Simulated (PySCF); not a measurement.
H2N, charge -1, singlet, geometry from GFN2-xTB (a state made from the parent by changing its charge) (in this run its highest filled SCF level lies above zero, so its values depend strongly on the basis, on diffuse functions most of all), with bond 2-1 at 1.6 times its length. Base run: R2SCAN/6-31G (PySCF).

The PySCF input:
```python
from pyscf import gto, scf, dft

mol = gto.M(
    atom='''
N     0.00830871    0.14420838    0.03600876
H    -1.34739718   -0.81760655   -0.23055015
H     0.78084648   -0.55253269   -0.12147079
''',
    basis='6-31g',
    charge=-1,
    verbose=4,
)

mf = dft.RKS(mol)
mf.xc = 'r2scan'
mf.kernel()
```

Variants of this job, named by their change:

```
change                                                                            ΔE vs base (mEh)  SCF cycles        outcome
--------------------------------------------------------------------------------  ----------------  ----------  -------------
base                                                                                         0.000           9      converged
solver = newton                                                                              0.000           -      converged
level_shift = 0.5 (with mf.max_cycle = 100)                                                  0.000          26      converged
diis = off; damp = 0.6 (with mf.diis_start_cycle = 200; with mf.max_cycle = 150)             0.000          19      converged
conv_tol = 1e-11                                                                             0.000          10      converged
init_guess = mod_huckel                                                                      0.000          10      converged
DIIS = ADIIS                                                                                 0.000          16      converged
damp = 0.5; diis_start_cycle = 5                                                             0.000          14      converged
DIIS = EDIIS                                                                                     -          50  not converged
diis = off; damp = 0.3 (with mf.diis_start_cycle = 200; with mf.max_cycle = 150)                 -         150  not converged
diis = off (with mf.max_cycle = 100)                                                             -         100  not converged
init_guess = huckel                                                                          0.000          10      converged
diis_space = 2                                                                               0.000          13      converged
```
